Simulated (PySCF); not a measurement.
## CH2Br2: calculation against experiment

**Measured values to compare with.**

NIST CCCBDB Release 22 (SRD 101), experimental dipoles lists, for the gas: dipole moment (dielectric constant against temperature) 1.43 D.

From NIST CCCBDB Release 22 (SRD 101), experimental polarizabilities, for the gas: mean polarisability 8.68 Å³.

Wang, Chong, Molecules 2025, 30, 2887 (The role of exchange energy in modeling core-electron binding energies of strongly polar bonds) lists, for the gas: C 1s binding energy of C2 293.1 eV.

Thomas, Saethre, Boerve, Bozek, Huttula, Kukk, J. Phys. Chem. A 2004, 108, 4983 (carbon 1s photoelectron spectroscopy of halomethanes) lists, for the gas: C 1s binding energy of C2 293.101 eV.

The runs below try to reproduce these values; the comparison stands at the end.

Compound: CH₂Br₂.
SMILES with atom numbers: `[Br:1][CH2:2][Br:3]` (hydrogens: H4, H5 on C2)

Structure used (PBE0-D3(BJ)/def2-TZVP), in Å, numbered top down from 1:
```xyz
5
CH2Br2 angstrom
Br    -1.7006    0.5185   -0.4105
C      0.0349   -0.0976    0.1407
Br     1.4450    0.3620   -1.0815
H      0.2611    0.3628    1.0953
H     -0.0044   -1.1785    0.2091
```

The PySCF runs (gas phase, on this PBE0-D3(BJ)/def2-TZVP geometry; non-relativistic but for the core-level run):

```
                                                                          level                                                                                         job  basis functions  wall time
                                            PBE0-D3(BJ)/def2-TZVP, grid level 2                                geometry optimisation from a GFN2-xTB start shaken at random              139       35 s
                                                                 B97-2/pcSseg-2                                                                                  shieldings              190       12 s
                                                                   KT3/pcSseg-2                                                                                  shieldings              190       14 s
                                                                  PBE0/pcSseg-2                                                     shieldings, charges and field gradients              190       13 s
                                                               wB97X-D/pcSseg-2                                                                                  shieldings              190       18 s
                                                          CAM-B3LYP/aug-cc-pVTZ                          10 singlets by full TDDFT, 4 Tamm–Dancoff triplets, polarisability              210       31 s
                                                               PBE0/aug-cc-pVTZ  10 singlets by full TDDFT, 4 Tamm–Dancoff triplets, polarisability, dynamic polarisability              210       26 s
                                                            wB97X-D/aug-cc-pVTZ               10 singlets by full TDDFT, 4 Tamm–Dancoff triplets, polarisability, ΔSCF ions              210       66 s
delta-SCF UKS SCAN, pcX-3 on the ionised atom, pcseg-2 elsewhere, spin-free X2C                                                                ΔSCF core ionisation, 1 hole              198      4.9 s
```

Hardware: one thread, Arm Neoverse V2 (aarch64), on a shared host.

**Comparison with experiment**

**Dipole moment.** Measured: 1.43 D (NIST CCCBDB Release 22 (SRD 101), experimental dipoles).

```
                level  computed (D)  computed − measured (D)  % (from the printed values)
PBE0-D3(BJ)/def2-TZVP          1.52                    +0.09                           +6
       B97-2/pcSseg-2          1.53                    +0.10                           +7
         KT3/pcSseg-2          1.45                    +0.02                           +1
        PBE0/pcSseg-2          1.54                    +0.11                           +8
     wB97X-D/pcSseg-2          1.55                    +0.12                           +8
CAM-B3LYP/aug-cc-pVTZ          1.49                    +0.06                           +4
     PBE0/aug-cc-pVTZ          1.48                    +0.05                           +3
  wB97X-D/aug-cc-pVTZ          1.49                    +0.06                           +4
```

Closest is KT3/pcSseg-2 (+0.02 D), furthest wB97X-D/pcSseg-2 (+0.12 D); one molecule doesn't rank methods. All 8 levels lie above the measurement. The computed dipoles belong to one fixed geometry; measured ones are averaged over vibrations unless marked μe. Magnitudes are compared, not signs.

**Mean polarisability.** Measured: 8.68 Å³ (NIST CCCBDB Release 22 (SRD 101), experimental polarizabilities).

```tsv
level	computed (Å³)	computed − measured (Å³)	% (from the printed values)
CAM-B3LYP/aug-cc-pVTZ	8.53	-0.15	-2
PBE0/aug-cc-pVTZ	8.57	-0.11	-1
wB97X-D/aug-cc-pVTZ	8.57	-0.11	-1
```

All 3 levels lie below the measurement. The computed values are static and purely electronic, with core orbitals frozen in the response (1 au = 0.148185 Å³). The table of measured values doesn't say here whether a value is static or optical, or holds a vibrational part.

**Core binding energies.** PySCF 2.14.0, delta-SCF UKS SCAN, pcX-3 on the ionised atom, pcseg-2 elsewhere, spin-free X2C.

| level and atom | computed (eV) | measured (eV) | computed − measured (eV) |
| --- | --- | --- | --- |
| C 1s, C2 | 293.11 | 293.1 and 293.101 | +0.01 |

Sources, in the order of the opening: Wang, Chong, Molecules 2025, 30, 2887 (The role of exchange energy in modeling core-electron binding energies of strongly polar bonds); Thomas, Saethre, Boerve, Bozek, Huttula, Kukk, J. Phys. Chem. A 2004, 108, 4983 (carbon 1s photoelectron spectroscopy of halomethanes). The computed values are vertical, without vibrational structure; measured positions hang on the energy calibration. 

The geometry is computed, not the measured one. Where a level misses, the cause wasn't examined.
